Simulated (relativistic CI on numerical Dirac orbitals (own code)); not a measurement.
# One change at a time: Pa XCI

Base calculation: Dirac-Coulomb-Breit CI, orbitals from a KLI potential per configuration, model QED.

Configurations in the expansion: 1s, 2s, 2p, 3s, 3p, 3d, 4s, 4p, 4d, 4f, 5s, 5p, 5d, 5f, 5g, 6s, 6p, 6d. Levels of other configurations are missing.

Variants: (1) QED terms removed; (2) non-relativistic limit. Shifts of the energy above 1s 2S_1/2, in eV, for the lowest level and the first level of each name with at least 55 % of one term (blank where a level changes its place among those of its configuration and J or its character, or is not in the variant):

```
     Level    Base  Δ(1)    Δ(2)
 1s 2S_1/2       0     0       0
2p 2P°_1/2   95201  +245  -10713
 2s 2S_1/2   95269  +206  -10780
2p 2P°_3/2   99528  +245  -15041
3p 2P°_1/2  114211  +253  -14075
 3s 2S_1/2  114231  +241  -14095
 3d 2D_3/2  115499  +255  -15363
3p 2P°_3/2  115502  +252  -15366
 3d 2D_5/2  115832  +254  -15696
4p 2P°_1/2  120671  +254  -15058
 4s 2S_1/2  120679  +249  -15066
 4d 2D_3/2  121208  +255  -15595
4p 2P°_3/2  121209  +254  -15596
4f 2F°_5/2  121349  +255  -15736
```

Run times: 3 timed runs behind this took 0.14 to 0.85 s of wall time each, on one thread (processor not recorded).
